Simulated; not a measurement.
Results of a calculation; reference values are marked as such.
Problem. These are the eigenvalues of the occupied orbitals of an atom or ion with whole-number occupations (eV). Level of theory: scalar-relativistic Kohn-Sham, PBEsol, spin-polarised, spherical densities, finite nucleus; Fermi nuclear charge, rms radius of each element as measured or else 0.836 A^(1/3) + 0.57 fm (a radial shooting solver on a logarithmic mesh with Libxc functionals).

orbital  eigenvalue
1s up     -129531.7
1s down   -129530.9
2s up     -25326.55
2s down   -25326.12
2p up     -20887.87
2p down   -20887.26
3s up     -7109.799
3s down   -7109.310
3p up     -5888.561
3p down   -5888.029
3d up     -4897.381
3d down   -4896.868
4s up     -2457.576
4s down   -2456.774
4p up     -2055.452
4p down   -2054.578
4d up     -1675.849
4d down   -1674.855
4f up     -1285.005
4f down   -1283.969
5s up     -1130.830
5s down   -1126.090
5p up     -985.9830
5p down   -980.8776

Which element is it, and in what charge state? The configuration may be excited. Open shells, if any, are filled with parallel spins first.

Solution. Z = 96, curium, charge +30: Cm30+ in [Kr] 4d10 4f14 5s2 5p4. The list shows which subshells hold electrons but not how many an open one holds; the 1s level, -4760.2 hartree, gives Z - s = 97.6 by -(Z - s)^2/2, which with screening and relativity narrows Z to a few neighbours, and the depths of the outer levels then fix element, charge and occupations together.

The run behind this needed 0.27 s of wall time on one thread (processor not recorded).
